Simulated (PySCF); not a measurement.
Mean harmonic wavenumber (cm⁻¹) of eight silicon and germanium compounds: PBE-D3(BJ) beside PBE0-D3(BJ), computed with PySCF for isolated molecules in the bases named; differences from unrounded values. The eight are the first of their class met in an unordered collection, after screening for sound electronic states; none was chosen by its value. Each level has its own optimised geometry.

```json
[
 {"molecule": "Si(Cl)(Br)(NH2)2 (BrClH4N2Si), SMILES N[Si](Cl)(N)Br", "basis": "def2-SVP", "PBE0-D3(BJ)": "1177", "PBE-D3(BJ)": "1140", "difference": "-37"},
 {"molecule": "Si(F)(H)2(nPr) (C₃H₉FSi), SMILES CCC[SiH2]F", "basis": "def2-SVP", "PBE0-D3(BJ)": "1392", "PBE-D3(BJ)": "1348", "difference": "-44"},
 {"molecule": "Si(Cl)2(F)(OSiH3) (Cl₂FH₃OSi₂), SMILES Cl[Si](F)(Cl)O[SiH3]", "basis": "def2-SVP", "PBE0-D3(BJ)": "781", "PBE-D3(BJ)": "754", "difference": "-26"},
 {"molecule": "C2H8O2Si, SMILES CO[SiH2]CO", "basis": "def2-SVP", "PBE0-D3(BJ)": "1355", "PBE-D3(BJ)": "1306", "difference": "-49"},
 {"molecule": "C3H6O2Si, SMILES [SiH](C=C=C)(O)O", "basis": "def2-SVP", "PBE0-D3(BJ)": "1233", "PBE-D3(BJ)": "1189", "difference": "-44"},
 {"molecule": "CH₄ClNOSi₂, SMILES [Si@H]1([SiH2]OC=N1)Cl", "basis": "def2-SVP", "PBE0-D3(BJ)": "1003", "PBE-D3(BJ)": "962", "difference": "-41"},
 {"molecule": "CH13NSi4, SMILES [SiH3]NC[SiH2][SiH2][SiH3]", "basis": "def2-SVP", "PBE0-D3(BJ)": "1104", "PBE-D3(BJ)": "1068", "difference": "-36"},
 {"molecule": "Si(F)(Cl)2(vinyl) (C2H3Cl2FSi), SMILES C=C[Si](F)(Cl)Cl", "basis": "def2-SVP", "PBE0-D3(BJ)": "1041", "PBE-D3(BJ)": "1005", "difference": "-35"}
]
```

PBE-D3(BJ) lies below PBE0-D3(BJ) in 8 and above it in 0 of the eight; the mean signed difference is -39 and the largest -49 cm⁻¹.
